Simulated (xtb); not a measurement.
FK, charge -1, sextet, at the geometry of the source list (GFN-xTB shapes and energies of metal compounds can be far from the true ones) (a state made from the parent by changing its charge; the sextet is a highly excited state with holes in the fluorine 2p shell, while the ground state is a doublet).

xtb was given this input:
```
$ xtb mol.xyz --gfn 0 --chrg -1 --uhf 5 --json

# file mol.xyz
2

K     -0.53980000    -0.44520000    -0.72920000
F      0.53980000     0.44520000     0.72920000
```

What partial charges in atom order does GFN0-xTB in xtb 6.7.1 give?

K1 -0.17, F2 -0.83 (GFN0-xTB takes these charges from an electronegativity-equilibration model, which sees the geometry and total charge but not the spin state, so they don't show the holes on fluorine)

Estimate the total energy that GFN0-xTB returns for this input.

-4.631622 Ha
